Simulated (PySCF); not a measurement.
Isomers of C6H9FOSi, one GFN2-xTB conformer each. Single-point energies are computed at PBE0/pcSseg-1 (PySCF, gas phase, no added dispersion term), electronic only.

| SMILES | GFN2-xTB relative energy (kcal/mol) |
| --- | --- |
| C=C[Si@@H](C#CCF)OC | 70.3 |
| CC#C[Si@@]1(F)CCCO1 | 0.0 |
| CC#CC[SiH2]O/C=C\F | 50.2 |
| C=C[C@@H]1C(=C)[C@@H]1O[SiH2]F | 7.4 |
| CCO[Si@H]1C=CC=C1F | 38.1 |
| C=CC1=C(F)[Si@H](OC)C1 | 51.8 |
| CC#C[Si@@H]1OCC[C@@H]1F | 36.8 |

Conformers: `[CH2:1]=[CH:2][Si@@H:3]([C:4]#[C:5][CH2:6][F:7])[O:8][CH3:9]` with C1–C2–Si3–C4 64°, C2–Si3–O8–C9 -175°; `[CH3:1][C:2]#[C:3][Si@@:4]1([F:5])[CH2:6][CH2:7][CH2:8][O:9]1` with C3–Si4–C6–C7 135°, Si4–C6–C7–C8 -31°, C6–C7–C8–O9 39°, C7–C8–O9–Si4 -28°; `[CH3:1][C:2]#[C:3][CH2:4][SiH2:5][O:6]/[CH:7]=[CH:8]\[F:9]` with C3–C4–Si5–O6 -177°, C4–Si5–O6–C7 180°, Si5–O6–C7–C8 0°; `[CH2:1]=[CH:2][C@@H:3]1[C:4](=[CH2:5])[C@@H:6]1[O:7][SiH2:8][F:9]` with C1–C2–C3–C4 -156°, C4–C6–O7–Si8 -36°, C6–O7–Si8–F9 163°; `[CH3:1][CH2:2][O:3][Si@H:4]1[CH:5]=[CH:6][CH:7]=[C:8]1[F:9]` with C1–C2–O3–Si4 -176°, C2–O3–Si4–C5 -173°; `[CH2:1]=[CH:2][C:3]1=[C:4]([F:5])[Si@H:6]([O:7][CH3:8])[CH2:9]1` with C1–C2–C3–C4 180°, C4–Si6–O7–C8 90°; `[CH3:1][C:2]#[C:3][Si@@H:4]1[O:5][CH2:6][CH2:7][C@@H:8]1[F:9]` with C3–Si4–O5–C6 -107°, Si4–O5–C6–C7 -29°, O5–C6–C7–C8 39°, C6–C7–C8–F9 87°.

Question: What does PBE0/pcSseg-1 give for the same structures?

Answer: 
| SMILES | PBE0/pcSseg-1 E (Eh) | PBE0/pcSseg-1 (kcal/mol) | GFN2-xTB (kcal/mol) | point group |
| --- | --- | --- | --- | --- |
| CC#C[Si@@]1(F)CCCO1 | -698.04539 | 0.0 | 0.0 | C1 |
| CCO[Si@H]1C=CC=C1F | -697.96442 | 50.8 | 38.1 | C1 |
| C=C[C@@H]1C(=C)[C@@H]1O[SiH2]F | -697.96271 | 51.9 | 7.4 | C1 |
| CC#C[Si@@H]1OCC[C@@H]1F | -697.95685 | 55.6 | 36.8 | C1 |
| C=CC1=C(F)[Si@H](OC)C1 | -697.94859 | 60.7 | 51.8 | C1 |
| CC#CC[SiH2]O/C=C\F | -697.91728 | 80.4 | 50.2 | near Cs |
| C=C[Si@@H](C#CCF)OC | -697.91697 | 80.6 | 70.3 | C1 |

Both levels put the same isomer lowest; measured from each level's own lowest isomer, the values differ by up to 44.5 kcal/mol (C=C[C@@H]1C(=C)[C@@H]1O[SiH2]F: 7.4 against 51.9). As drawn, the lowest has an Si–F bond, which the highest lacks; the highest has a C=C bond outside aromatic rings, which the lowest lacks. Neighbours under 2.5 kcal/mol apart (CCO[Si@H]1C=CC=C1F and C=C[C@@H]1C(=C)[C@@H]1O[SiH2]F; CC#CC[SiH2]O/C=C\F and C=C[Si@@H](C#CCF)OC) can change places with a better method, another conformer or zero-point energy.

Question: Which frontier levels, dipoles and rotational constants go with these structures?

Answer: 
```tsv
SMILES	HOMO (eV, PBE0/pcSseg-1)	LUMO (eV)	dipole (D)	A, B, C (MHz)
CC#C[Si@@]1(F)CCCO1	-7.85	0.10	3.16	2521, 761.8, 705.8
CCO[Si@H]1C=CC=C1F	-6.47	-1.59	1.13	2277, 877.5, 701.9
C=C[C@@H]1C(=C)[C@@H]1O[SiH2]F	-7.22	-0.54	2.83	1907, 916.4, 718.9
CC#C[Si@@H]1OCC[C@@H]1F	-7.55	-0.11	0.64	2519, 807.5, 704.3
C=CC1=C(F)[Si@H](OC)C1	-6.61	-1.06	1.73	2590, 795.2, 662.6
CC#CC[SiH2]O/C=C\F	-6.87	0.68	0.78	4226, 477.7, 433.8
C=C[Si@@H](C#CCF)OC	-7.99	-0.65	1.09	1689, 671.8, 500.6
```

Cost: 7 timed runs behind this (PBE0/pcSseg-1 NMR shielding; inputs of 18 atoms) needed 57 s to 2.2 min of wall time each (median 93 s), on one thread of Arm Neoverse N1 or Intel Xeon at 2.5 GHz. The hosts were shared, so the times are rough.
